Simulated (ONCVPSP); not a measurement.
Np: variants of one ONCV potential

Base potential:

- Element: neptunium
- Generator: ONCVPSP 4.0.1
- Type: optimised norm-conserving Vanderbilt (ONCV)
- Functional: PBE
- Relativity: scalar-relativistic
- Frozen core: [Xe] 4f14
- Valence charge: 25
- Reference configuration: 5d10 5f4 6s2 6p6 6d1 7s1.5 (charge +0.5)
- Partial waves: 6s+7s: rc 2.40 bohr, ncon 4, nbas 7, qcut 6.4 1/bohr, 2 projectors; 6p: rc 2.85 bohr, ncon 4, nbas 7, qcut 4.2 1/bohr, 2 projectors, debl 1.4 Ha; 5d+6d: rc 1.55 bohr, ncon 5, nbas 10, qcut 9.8 1/bohr, 2 projectors; 5f: rc 1.55 bohr, ncon 3, nbas 8, qcut 13.3 1/bohr, 2 projectors, debl 3.8 Ha
- Local potential: polynomial inside 1.10 bohr (lpopt 5, dvloc0 2 Ha)
- Core correction: Teter function fitted to the true core (icmod 2), fcfact 0.6

Cutoffs, loose and tight: the cutoffs (Ha) at which the residual kinetic energy of the hardest occupied pseudo-wave falls to 1 and 0.1 mHa per electron. They do not see the model core or the augmentation charge, which bear on the density cutoff. Test errors are all-electron minus pseudo excitation energies from the reference, over the configurations 5d10 5f4 6s2 6p6 6d1 7s2; 5d10 5f4 6s2 6p6 6d1 7s1; 5d10 5f4 6s2 6p6 6d1 7s0; 5d10 5f4 6s1 6p6 6d1 7s2. A dash means not determined; rows that change the core or the reference have their own tests. The largest error is taken over the tests solved by every variant that gives reliable tests at all: 5d10 5f4 6s1 6p6 6d1 7s2; 5d10 5f4 6s2 6p6 6d1 7s1; 5d10 5f4 6s2 6p6 6d1 7s2.

A true bound ghost makes a file unfit for plane-wave use even where its test errors are small: the radial tests pick states by their node count and pass the ghost by.

| change | outcome | cutoff, loose | cutoff, tight | bound ghosts | GHOST(+) flags above zero | largest test error (meV) |
| --- | --- | --- | --- | --- | --- | --- |
| base | generated | 53 Ha | 61 Ha | s, p | none | -73 |
| core [Xe] 4f14 5d10, valence charge 15; reference 5f4 6s2 6p6; waves now 6s: rc 1.80 bohr, ncon 3, nbas 8, qcut 6.1 1/bohr, 2 projectors, debl 1.7 Ha; 6p: rc 2.70 bohr, ncon 3, nbas 7, qcut 5.8 1/bohr, 2 projectors, debl 2.3 Ha; d scattering state at 0.09 Ha: rc 2.85 bohr, ncon 4, nbas 9, qcut 3.8 1/bohr, 1 projector; 5f: rc 1.55 bohr, ncon 4, nbas 8, qcut 12 1/bohr, 2 projectors, debl 3.8 Ha; local potential polynomial inside 1.35 bohr (lpopt 3, dvloc0 0 Ha) | failed: ERROR pspot: first pseudo wave function has node, program will stop | – | – | – | – | – |
| p: nproj 1 | generated | 53 Ha | 61 Ha | s, p | none | -66 |
| core correction Teter function fitted to the true core (icmod 2), fcfact 0.55 | generated | 53 Ha | 61 Ha | s, p | none | -73 |
| fully relativistic | generated | 53 Ha | 62 Ha | s, p3/2, p1/2 | none | -23 |
| s: rc 2.38 | generated | 53 Ha | 61 Ha | s, p | none | -71 |
| s: qcut 4.8; p: qcut 3.1; d: qcut 7.3; f: qcut 10 | generated | 137 Ha | 160 Ha | s, p, d | none | -142 |
| f: rc 1.32 | generated | 59 Ha | 68 Ha | s, p | none | -73 |

**Question.** What comes out with this change to the base: local potential polynomial inside 1.30 bohr (lpopt 5, dvloc0 0 Ha)?

**Answer.** outcome: generated; cutoff, loose: 53 Ha; cutoff, tight: 61 Ha; bound ghosts: s; GHOST(+) flags above zero: p; largest test error (meV): -72.

Time and hardware: 9 timed runs behind this (1 unconverged or failed) lasted 0.57 to 22 s of wall time each (median 15 s), on one thread (processor not recorded).
